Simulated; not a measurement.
A set of 12 reactions (ligand exchange), with CCSD(T)/CBS values in kJ/mol:

| reaction | ΔE |
| --- | --- |
| `C=[CH][Al]([Cl])[Cl]` + `C[SeH]` → `C[Se][Al]([Cl])[Cl]` + `C=C` | -104.3 |
| `C[N](C)[In]([NH2])[OH]` + H₂S → `[NH2][In]([OH])[SH]` + `CNC` | -86.5 |
| `[AlH2][SiH2]O[SiH3]` + `CC(N)=S` → `CC(=S)[NH][AlH2]` + `[SiH3]O[SiH3]` | -104.6 |
| `BO[SiH2]S` + CH₃OH → `CO[SiH2]S` + `BO` | -4.4 |
| `[CH3][GeH2][C](=O)O` + HBr → `[CH3][GeH2][Br]` + `O=CO` | -104.6 |
| `[SiH3][O][In]([SH])[O][SiH3]` + H–F → `[F][In]([O][SiH3])[O][SiH3]` + H₂S | 52.4 |
| `[F][SbH][F]` + H₂S → `[F][SbH][SH]` + H–F | -5.6 |
| `OC(=S)O[SiH3]` + `S[SiH2]S` → `[SiH3]S[SiH2]S` + `OC(O)=S` | 31.5 |
| `CC(=S)[O][GeH3]` + `C=CN[SiH2]Cl` → `C=C[N]([GeH3])[SiH2]Cl` + `CC(O)=S` | -15.9 |
| `O[SiH2]/N=C/F` + `BN` → `BN[SiH2]O` + `N=CF` | 4.5 |
| `[AlH2][CH2]CBr` + `N[SiH2][GeH3]` → `[AlH2][NH][SiH2][GeH3]` + `CCBr` | -121.1 |
| `CSB(O)Cl` + H–F → `CSB(F)Cl` + H₂O | -3.7 |

Calculated with an electronic-structure code (gas phase, PBE0-D4/def2-TZVP geometries, no zero-point term in ΔE). CBS: MP2 limit from def2 TZ/QZ plus the TZ coupled-cluster correction, frozen cores. This one scheme is used for every species. DFT in def2-TZVPP. B3LYP here is the variant with VWN-RPA as its local correlation; programs differ in this. Elements past krypton have def2 core potentials. For Br, Ge, In, Sb, Se outer-core shells are correlated without core-valence functions, which leaves a few kJ/mol of doubt a bond. Scalar relativity is left out up to krypton. One conformer a species, not always the lowest.

(1) Give the mean, mean absolute and largest difference (level minus CCSD(T)/CBS, kJ/mol) for: r2SCAN-D4, B3LYP-D4, B2PLYP, PBE, r2SCAN, PBE0, B3LYP, HF/def2-TZVPP, MP2/def2-TZVPP, SCS-MP2/def2-TZVPP, CCSD/def2-TZVPP, HF/def2-QZVPP, SCS-MP2/def2-QZVPP, CCSD/CBS(def2). (Estimate.)

The largest T1 diagnostic in the set is 0.017, for `CC(=S)[NH][AlH2]` (customary mark 0.02).

CCSD(T)/CBS is a level of theory with its own doubt, and the functionals carry their triple-zeta basis error, so these figures describe this set and don't rank the functionals.

## Answers

(1) The program gave:
```json
{"level": "r2SCAN-D4", "mean": "-0.2", "mean absolute": "5.0", "largest": "-11.3"}
{"level": "B3LYP-D4", "mean": "0.9", "mean absolute": "3.9", "largest": "7.8"}
{"level": "B2PLYP", "mean": "0.4", "mean absolute": "5.0", "largest": "8.9"}
{"level": "PBE", "mean": "1.8", "mean absolute": "8.3", "largest": "24.3"}
{"level": "r2SCAN", "mean": "-0.2", "mean absolute": "5.6", "largest": "-12.8"}
{"level": "PBE0", "mean": "0.6", "mean absolute": "6.6", "largest": "20.7"}
{"level": "B3LYP", "mean": "1.6", "mean absolute": "8.0", "largest": "15.2"}
{"level": "HF/def2-TZVPP", "mean": "-1.4", "mean absolute": "11.7", "largest": "-25.2"}
{"level": "MP2/def2-TZVPP", "mean": "-1.2", "mean absolute": "3.4", "largest": "-11.5"}
{"level": "SCS-MP2/def2-TZVPP", "mean": "-0.5", "mean absolute": "3.5", "largest": "-10.6"}
{"level": "CCSD/def2-TZVPP", "mean": "0.5", "mean absolute": "2.3", "largest": "6.0"}
{"level": "HF/def2-QZVPP", "mean": "-1.1", "mean absolute": "12.7", "largest": "-25.0"}
{"level": "SCS-MP2/def2-QZVPP", "mean": "-0.6", "mean absolute": "3.2", "largest": "-10.2"}
{"level": "CCSD/CBS(def2)", "mean": "0.1", "mean absolute": "1.6", "largest": "-3.4"}
```

Wall times of runs on species here (2 to 15 atoms): PBE0-D4/def2-TZVPP single point (44 runs), 0.15 to 17 s each on 2 to 4 threads, plus one NVIDIA H100 GPU for 4 of the runs; B3LYP-D4/def2-TZVPP single point (44 runs), 0.25 to 24 s each on 2 to 4 threads, plus one NVIDIA H100 GPU for 4 of the runs; CCSD(T)/def2-QZVPP single point (12 runs), 0.75 s to 8 min each on 2 threads, plus one NVIDIA H100 GPU for 3 of the runs; MP2/def2-QZVPP single point (32 runs), 5.5 to 69 s each on 2 to 4 threads, plus one NVIDIA H100 GPU for 4 of the runs; CCSD(T)/def2-TZVPP single point (44 runs), 0.25 s to 7.3 min each on 2 to 4 threads, plus one NVIDIA H100 GPU for 5 of the runs; PBE0-D4/def2-TZVP vibrational analysis (34 runs), 0.8 s to 4.3 min each on 2 to 4 threads, plus one NVIDIA H100 GPU for 2 of the runs. They ran on various AMD EPYC, Arm Neoverse and Intel Xeon processors (where recorded). Some hosts and some GPUs were shared, so the times are rough. The program was a development build.
